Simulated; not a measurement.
Values are calculated unless marked as measured or tabulated.
The californium ion Cf2+ inside a hard spherical wall (all orbitals vanish at R), configuration held at [Rn] 5f10 and not refilled when levels cross. Code: a radial shooting solver on a logarithmic mesh with Libxc functionals. Model: scalar-relativistic Kohn-Sham, r2SCAN, spin-polarised, spherical densities, finite nucleus; open shells are filled with parallel spins first (spin-orbit coupling, left out, can overturn this in heavy ions); meta-GGA in the generalised Kohn-Sham scheme; Fermi nuclear charge, rms radius 5.84 fm (estimated from 0.836 A^(1/3) + 0.57 fm). Eigenvalues in eV for spin up, with the zero of energy where the potential of the charges vanishes at infinity; a dash marks a level that is unbound or too diffuse for the functional's potential to be trusted. A positive occupied level is held by the wall or, in an anion where self-interaction has pushed it up, behind a barrier. The pressure on the wall is -dE/dV.

R (bohr)  E (hartree)  kinetic (hartree)    e(5d)    e(6s)    e(6p)    e(5f)  e(7s, empty)  e(6d, empty)  pressure (GPa)
free      -32916.2779          39792.319  -144.49  -72.772  -39.896  -19.473       -14.624       -12.866               0
12        -32916.2779          39792.319  -144.49  -72.772  -39.896  -19.473       -14.624       -12.866        < 0.0001
10        -32916.2779          39792.319  -144.49  -72.772  -39.896  -19.473       -14.623       -12.866        < 0.0001
8         -32916.2779          39792.319  -144.49  -72.771  -39.895  -19.471       -14.595       -12.855        0.000908
6         -32916.2772          39792.326  -144.45  -72.734  -39.864  -19.432       -14.106       -12.662          0.0992
5         -32916.2715          39792.378  -144.23  -72.564  -39.716  -19.241       -12.625       -12.055            1.34
1.5       -32860.7102          40025.041  -26.787   81.644   160.87   108.87        501.02        260.89          194000

Run times: 7 timed runs behind this took 0.34 to 0.47 s of wall time each (median 0.44 s), on one thread (processor not recorded).
